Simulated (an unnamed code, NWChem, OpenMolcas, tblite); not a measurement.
# Redistribution: C2H5F + C3H7I → C2H4FI + C3H8

Gas-phase species: C2H5F `CCF`, singlet; C3H7I (1-iodopropane) `CCCI`, singlet; C2H4FI (1-fluoro-2-iodoethane) `FCCI`, singlet; C3H8 (propane) `CCC`, singlet. The partners trade H for I; both sit on C, so the bond types are kept.

Shapes, held fixed at every level: PBE0-D4/def2-TZVP. Flexible molecules stand in one conformer, not always the lowest. Programs: unnamed code, NWChem 7.3.0, OpenMolcas 26.06, tblite 0.8.0. A level may come from different programs for different species; with the same settings they agree closely. Electronic energies: no zero-point or thermal term.

**Question.** Estimate ΔE of this reaction.

**Answer.** The highest level, CCSD(T)/def2-TZVPP, gives ΔE = +6.8 kJ/mol; the levels span +4.5 to +10.4. The column of differences is taken from that level and isn't an error. No measured value is set beside it here. For atoms past krypton def2 sets carry core potentials with scalar relativity. Outer-core shells of I are correlated, in sets that cover them unevenly.

| level | kind | ΔE (kJ/mol) | less CCSD(T)/def2-TZVPP |
| --- | --- | --- | --- |
| GFN2-xTB | semi-empirical | +10.4 | +3.6 |
| HF/def2-TZVPP | Hartree–Fock | +4.5 | -2.3 |
| PBE-D4/def2-TZVPP | GGA | +7.6 | +0.8 |
| r2SCAN-D4/def2-TZVPP | meta-GGA | +7.6 | +0.8 |
| PBE0/def2-SVP | global hybrid | +7.8 | +1.0 |
| B3LYP-D4/def2-TZVPP | global hybrid | +7.9 | +1.1 |
| B2PLYP/def2-TZVPP | double hybrid | +6.2 | -0.6 |
| CCSD(T)/def2-TZVPP | coupled cluster or CI | +6.8 | 0.0 |

Cost: PBE0-D4/def2-TZVP vibrational analysis in the unnamed code (3 runs, 8 to 11 atoms), 30 s to 2.1 min each on 2 threads. Each time covers all that its run computed. Some hosts were shared with other jobs. The unnamed code was a development build.
